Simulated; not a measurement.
Values are calculated unless marked as measured or tabulated.
Task: Valence configurations of neutral flerovium (all share [Rn]). Level of theory: scalar-relativistic Kohn-Sham, SCAN, spin-polarised, spherical densities, finite nucleus; open shells are filled with parallel spins first (spin-orbit coupling, left out, can overturn this in heavy ions); meta-GGA in the generalised Kohn-Sham scheme; Fermi nuclear charge, rms radius 6.1 fm (estimated from 0.836 A^(1/3) + 0.57 fm) (a radial shooting solver on a logarithmic mesh with Libxc functionals). Order these by energy: 5f14 6d9 7s2 7p3; 5f14 6d8 7s2 7p4; 5f14 6d10 7p4; 5f14 6d9 7s1 7p4; 5f12 6d10 7s2 7p4; 5f12.5 6d9.5 7s2 7p4; 5f13.5 6d10 7s1.5 7p3; 5f14 6d10 7s1 7p3; 5f14 6d10 7s2 7p2; 5f13 6d10 7s2 7p3.

Result: From the lowest, in eV above it: 5f14 6d10 7s2 7p2 0.000; 5f14 6d10 7s1 7p3 11.000; 5f14 6d9 7s2 7p3 14.198; 5f14 6d10 7p4 26.558; 5f14 6d9 7s1 7p4 28.584; 5f14 6d8 7s2 7p4 32.092; 5f13.5 6d10 7s1.5 7p3 54.556; 5f13 6d10 7s2 7p3 99.931; 5f12.5 6d9.5 7s2 7p4 164.95; 5f12 6d10 7s2 7p4 211.79. A standard periodic table (an extrapolation for this element) lists [Rn] 5f14 6d10 7s2 7p2 as the ground configuration; this level of theory agrees among the configurations tried. The energies are those of spherical high-spin densities, not of single terms.

Timing: 10 timed runs behind this needed 0.33 to 0.97 s of wall time each (median 0.52 s), on one thread (processor not recorded).
